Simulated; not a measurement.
Kinetic energies: the exact non-interacting value of the Kohn-Sham orbitals and orbital-free approximations, as 100 (|E| - |E exact|)/|E exact|, negative where the magnitude is too small. Species: Cs [Xe] 6s1; Bh [Rn] 5f14 6d5 7s2; Sb4+ [Kr] 4d10 5s1; Fr [Rn] 7s1; Re+ [Xe] 4f14 5d5 6s1. Calculated with a radial shooting solver on a logarithmic mesh with Libxc functionals: non-relativistic Kohn-Sham, r2SCAN, spin-polarised, spherical densities, point nucleus; meta-GGA in the generalised Kohn-Sham scheme. Every spin shell is full or empty, so the densities are truly spherical. Functionals are evaluated on that one density, not self-consistently.

functional            Cs       Bh     Sb4+       Fr      Re+
exact (hartree)  7554.02  36733.7  6310.31  22475.5  15784.5
Thomas-Fermi       -5.16    -4.18    -5.25    -4.47    -4.74
von Weizsacker    -59.70   -67.90   -58.66   -65.58   -63.78
TF + vW           +35.14   +27.91   +36.09   +29.95   +31.48
TF + vW/9          -0.68    -0.62    -0.66    -0.65    -0.72
TF + vW/5          +2.90    +2.24    +3.02    +2.41    +2.50
Perdew 92          -0.67    -0.61    -0.65    -0.64    -0.71
Pearson            -0.90    -0.74    -0.90    -0.79    -0.88
PG1               +14.51   +11.11   +15.01   +12.03   +12.72
DePristo-Kress     -0.12    -0.19    -0.08    -0.18    -0.22

Time and hardware: 5 timed runs behind this needed 0.21 to 0.42 s of wall time each (median 0.3 s), on one thread (processor not recorded).
